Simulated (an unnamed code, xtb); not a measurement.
PBE against PBE0 for C2H6GaN (SMILES C=[C](N)[GaH2]), multiplicity 1. Each level is taken at its own relaxed geometries (xtb for GFN2-xTB; the unnamed code for the rest; where no basis is named, def2-TZVP; DFT functionals carry a dispersion term only where D3 is named).

The structure compared is the lowest at PBE0 among those that both levels reach and that pass the checks made (modes over 15 cm⁻¹, clear bonding, no singlet with degenerate open orbitals and, where defined, T1 under 0.022 for singlets or 0.03 for open shells and <S²> within 0.1 of the pure value). Its geometry at PBE0:

```xyz
10

C     -0.3791     1.3560    -0.3573
C     -0.2357     0.0832     0.0530
N     -1.2812    -0.6824     0.5307
Ga     1.5830    -0.6473     0.0203
H      0.4795     1.9382    -0.6650
H     -1.3466     1.8560    -0.3867
H     -1.1793    -1.6813     0.4950
H     -2.2180    -0.3657     0.3282
H      2.7537     0.3052    -0.3958
H      1.8239    -2.1617     0.3778
```
Charge 0, spin multiplicity 1.

```json
[
 {"quantity": "[NH2][Ga]1[CH2][CH2]1 (C2v) above [CH2][C](N)[GaH2] (C1) (kcal/mol)", "GFN2-xTB": "-", "PBE": "3.8", "PBE0": "3.1", "PBE − PBE0": "+0.7"},
 {"quantity": "mean C–C bond (Å)", "GFN2-xTB": "1.335", "PBE": "1.357", "PBE0": "1.345", "PBE − PBE0": "+0.012"},
 {"quantity": "mean C–Ga bond (Å)", "GFN2-xTB": "2.006", "PBE": "1.971", "PBE0": "1.960", "PBE − PBE0": "+0.010"},
 {"quantity": "mean C–H bond (Å)", "GFN2-xTB": "1.081", "PBE": "1.093", "PBE0": "1.086", "PBE − PBE0": "+0.007"},
 {"quantity": "mean Ga–H bond (Å)", "GFN2-xTB": "1.587", "PBE": "1.579", "PBE0": "1.570", "PBE − PBE0": "+0.009"},
 {"quantity": "mean N–C bond (Å)", "GFN2-xTB": "1.390", "PBE": "1.388", "PBE0": "1.381", "PBE − PBE0": "+0.007"},
 {"quantity": "mean N–H bond (Å)", "GFN2-xTB": "1.014", "PBE": "1.016", "PBE0": "1.007", "PBE − PBE0": "+0.009"},
 {"quantity": "highest mode (cm⁻¹)", "GFN2-xTB": "3405", "PBE": "3572", "PBE0": "3695", "PBE − PBE0": "-123"},
 {"quantity": "harmonic zero-point energy (kcal/mol)", "GFN2-xTB": "41.45", "PBE": "43.68", "PBE0": "45.20", "PBE − PBE0": "-1.53"}
]
```

A dash: that level gave no like point that passes the checks.

Energy differences are electronic, without zero-point terms. The ab initio and DFT runs are restricted. Only some starts were tried; other isomers or loose complexes may lie lower. Modes are matched by rank, not by symmetry. 

PBE0 is itself an approximate functional, so these are differences between two approximations. Differences are taken before rounding.
The multiplicity was held at 1; other spin states were not compared, and one may lie lower.
Bonds are judged by distance (1.2 times the sum of covalent radii, 1.32 for bridging hydrogen, 1.5 where pieces are held stiffly; atoms across a flat four-ring of two O, N, S or halogen bridges, and doubly bridged s-block atoms, are not joined).
